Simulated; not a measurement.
U I, configuration [Rn] 5f3 6d1 7s2. Calculated with a radial shooting solver on a logarithmic mesh with Libxc functionals: Dirac Kohn-Sham, BLYP, spin-unpolarised, spherical densities, point nucleus; open shells fill j = l - 1/2 first.

Spin-orbit splittings of the eigenvalues, e(l+1/2) - e(l-1/2), with zeta = 2 splitting/(2l+1) and mean radii in bohr:

shell  occ.  splitting (eV)  zeta (eV)  <r> j=l-1/2  <r> j=l+1/2
2p        6            3831       2554      0.04576      0.05599
3p        6           882.7      588.4       0.1382       0.1566
3d       10           179.0      71.59       0.1351       0.1405
4p        6           230.1      153.4       0.3183       0.3549
4d       10           42.29      16.92       0.3517       0.3626
4f       14           11.01      3.147       0.3521       0.3575
5p        6           54.45      36.30       0.6948       0.7742
5d       10           8.057      3.223       0.8686       0.8969
5f        3          0.8167     0.2334        1.495        1.556
6p        6           8.839      5.893        1.654        1.899
6d        1          0.4739     0.1896        3.212        3.456

Timing: the run behind this took 0.25 s of wall time on one thread (processor not recorded).
